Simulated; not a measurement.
Species: the rutherfordium ion Rf9+. Configuration: [Rn] 5f9.

Calculated with a radial shooting solver on a logarithmic mesh with Libxc functionals: non-relativistic Kohn-Sham, LDA (Slater exchange, Perdew-Wang correlation), spin-unpolarised, spherical densities, point nucleus; relativity is left out, which matters for an element this heavy.

Energy parts (eV):
| part | energy |
|---|---|
| total | -933491.48 |
| kinetic | 933273.91 |
| electron-nucleus | -2200608.66 |
| Hartree | 347846.05 |
| exchange-correlation | -14002.78 |

Orbitals (lengths in bohr, moments of r in powers of bohr; r(90%) holds 90 % of the orbital's charge):
[
 {"orbital": "1s", "occ.": "2", "eigenvalue (eV)": "-129676.9", "<r>": "0.01453", "r(90%)": "0.0258"},
 {"orbital": "2s", "occ.": "2", "eigenvalue (eV)": "-23190.15", "<r>": "0.06054", "r(90%)": "0.0926"},
 {"orbital": "2p", "occ.": "6", "eigenvalue (eV)": "-22538.73", "<r>": "0.05097", "r(90%)": "0.0821"},
 {"orbital": "3s", "occ.": "2", "eigenvalue (eV)": "-6200.468", "<r>": "0.1493", "r(90%)": "0.217"},
 {"orbital": "3p", "occ.": "6", "eigenvalue (eV)": "-5871.993", "<r>": "0.1411", "r(90%)": "0.209"},
 {"orbital": "3d", "occ.": "10", "eigenvalue (eV)": "-5256.126", "<r>": "0.1217", "r(90%)": "0.187"},
 {"orbital": "4s", "occ.": "2", "eigenvalue (eV)": "-1779.706", "<r>": "0.3118", "r(90%)": "0.442"},
 {"orbital": "4p", "occ.": "6", "eigenvalue (eV)": "-1621.296", "<r>": "0.3093", "r(90%)": "0.443"},
 {"orbital": "4d", "occ.": "10", "eigenvalue (eV)": "-1323.606", "<r>": "0.3014", "r(90%)": "0.442"},
 {"orbital": "4f", "occ.": "14", "eigenvalue (eV)": "-905.9045", "<r>": "0.2810", "r(90%)": "0.428"},
 {"orbital": "5s", "occ.": "2", "eigenvalue (eV)": "-515.5968", "<r>": "0.6173", "r(90%)": "0.866"},
 {"orbital": "5p", "occ.": "6", "eigenvalue (eV)": "-448.6834", "<r>": "0.6347", "r(90%)": "0.897"},
 {"orbital": "5d", "occ.": "10", "eigenvalue (eV)": "-328.1187", "<r>": "0.6776", "r(90%)": "0.974"},
 {"orbital": "5f", "occ.": "9", "eigenvalue (eV)": "-177.8305", "<r>": "0.7956", "r(90%)": "1.19"},
 {"orbital": "6s", "occ.": "2", "eigenvalue (eV)": "-176.0574", "<r>": "1.247", "r(90%)": "1.74"},
 {"orbital": "6p", "occ.": "6", "eigenvalue (eV)": "-152.8090", "<r>": "1.328", "r(90%)": "1.86"}
]

The highest occupied level is 6p at -152.81 eV. The electron density at the nucleus is 8.144e+05 e/bohr^3. Summed over all electrons, <r^2> = 34.07 bohr^2, which gives a Langevin (diamagnetic) susceptibility term of -27 x 10^-6 cm^3/mol. For comparison, the ionisation energy in NIST's Atomic Spectra Database is 169 eV (theoretical). In exact Kohn-Sham theory the highest level is minus the ionisation energy, but local and semilocal functionals leave it too shallow, through self-interaction and a potential that decays too fast; potentials with the right tail come closer. The density falls to 0.001 e/bohr^3 at r = 2.70 bohr. Virial ratio -V/T = 2.00023.

Beside tabulated values, note that spin-unpolarised runs miss the spin-polarisation part of the exchange energy of open shells.

Timing: the run behind this took 0.18 s (wall time) on one thread (processor not recorded).
